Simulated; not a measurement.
Values are calculated unless marked as measured or tabulated.
Isoelectronic series with 53 electrons, all held in the configuration [Kr] 4d10 4f7, which need not be the ground one along the series. Code: a radial shooting solver on a logarithmic mesh with Libxc functionals. Model: Dirac Kohn-Sham, PBE, spin-unpolarised, spherical densities, point nucleus; open shells fill j = l - 1/2 first. Total energies (hartree) and orbital eigenvalues (hartree) (* marks an orbital that is empty in some or all of the ions):

ion    E (hartree)     5p3/2*     5p1/2*     5s1/2*      4f7/2      4f5/2
Pa38+  -26495.6819  -45.01445  -48.25348  -50.80904  -60.40850  -60.89953
U39+   -27221.8510  -47.05413  -50.52689  -53.15516  -63.30335  -63.82862
Np40+  -27961.3307  -49.13769  -52.85779  -55.55977  -66.26066  -66.82186
Pu41+  -28714.3812  -51.26522  -55.24696  -58.02370  -69.28033  -69.87920
Am42+  -29481.2772  -53.43681  -57.69523  -60.54784  -72.36230  -73.00064
Cm43+  -30262.3096  -55.65256  -60.20350  -63.13309  -75.50649  -76.18614
Bk44+  -31057.7860  -57.91254  -62.77267  -65.78045  -78.71284  -79.43570
Cf45+  -31868.0331  -60.21687  -65.40373  -68.49095  -81.98127  -82.74931
Es46+  -32693.3975  -62.56564  -68.09773  -71.26568  -85.31172  -86.12696
Fm47+  -33534.2480  -64.95895  -70.85576  -74.10581  -88.70413  -89.56863
Md48+  -34390.9775  -67.39691  -73.67899  -77.01256  -92.15843  -93.07434
No49+  -35264.0055  -69.87963  -76.56866  -79.98725  -95.67458  -96.64407
Lr50+  -36153.7802  -72.40721  -79.52608  -83.03127  -99.25250  -100.2778
Rf51+  -37060.7819  -74.97977  -82.55267  -86.14611  -102.8921  -103.9756
Db52+  -37985.5262  -77.59741  -85.64991  -89.33334  -106.5934  -107.7374
Sg53+  -38928.5678  -80.26024  -88.81941  -92.59468  -110.3564  -111.5633

Time and hardware: 16 timed runs behind this needed 0.13 to 3 s of wall time each (median 0.13 s), on one thread of Arm Neoverse V2. The hosts were shared with other jobs.
